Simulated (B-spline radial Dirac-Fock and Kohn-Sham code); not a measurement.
**Relativistic shifts of the levels of At⁴²⁺**

System: the At⁴²⁺ ion in the configuration [Kr] 4d7.

Both columns are ΔSCF binding energies of the configuration average from a radial B-spline solver: non-relativistic Hartree-Fock with a point nucleus, and Dirac-Fock with a finite nucleus and the Coulomb interaction alone, averaged over the two j levels with weights 2j+1.

```
shell  Hartree-Fock (eV)  Dirac-Fock (eV)  shift (eV)  shift (%)
   1s            87618.1          98215.4   +10597.29     +12.09
   2s            16614.6          19501.9    +2887.24     +17.38
   2p            16067.8          17057.6     +989.85      +6.16
   3s             5476.7           6232.7     +756.01     +13.80
   3p             5219.6           5514.4     +294.83      +5.65
   4s             2479.4           2727.4     +247.96     +10.00
   4p             2358.4           2459.8     +101.49      +4.30
   4d             2149.3           2154.4       +5.03      +0.23
```

Relativity binds 1s, 2s, 2p, 3s, 3p, 4s, 4p, 4d more strongly, among those listed most of all 2s in relative terms.

Values without a named source are computed, but for edge energies of neutral atoms, which are taken from tables.
